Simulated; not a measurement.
Values are calculated unless marked as measured or tabulated.
Effect of the nuclear size on the astatine ion At2+, [Hg] 6p3. Level of theory: Dirac Kohn-Sham, PBE, spin-unpolarised, spherical densities, finite nucleus; open shells fill j = l - 1/2 first; Fermi nuclear charge, rms radius 5.5391 fm (a radial shooting solver on a logarithmic mesh with Libxc functionals). The rms radius is varied about that value; shifts are against it.

rms radius (fm)  total energy shift (eV)  density at nucleus (e/bohr^3)  1s1/2 shift (meV)  2s1/2 shift (meV)  5p1/2 shift (meV)  6s1/2 shift (meV)  6p1/2 shift (meV)  6p3/2 shift (meV)  7s1/2 (empty) shift (meV)
4.6141                             -54.6                      3.819e+06             -21600              -3380              0.397              -6.46              0.566              0.923                      -1.24
5.0517                             -29.4                      3.659e+06             -11600              -1820              0.212              -3.48              0.305              0.497                     -0.669
5.5391                                 0                      3.504e+06              0.000              0.000              0.000              0.000              0.000              0.000                      0.000
5.877                               21.2                      3.407e+06               8390               1310             -0.150               2.51             -0.220             -0.359                      0.483
6.802                               82.7                      3.179e+06              32700               5110             -0.572               9.77             -0.855              -1.40                       1.88

Slopes of the eigenvalues against <r^2> in GHz/fm^2, as finite differences over the two radii next to the reference (eigenvalue slopes, not the field-shift constants of lines): 1s1/2 537000, 2s1/2 84000, 5p1/2 -9.71, 6s1/2 161, 6p1/2 -14.1, 6p3/2 -23.0, 7s1/2 (empty) 30.9.

Run times: 5 timed runs behind this took 0.18 s of wall time each, on one thread (processor not recorded).
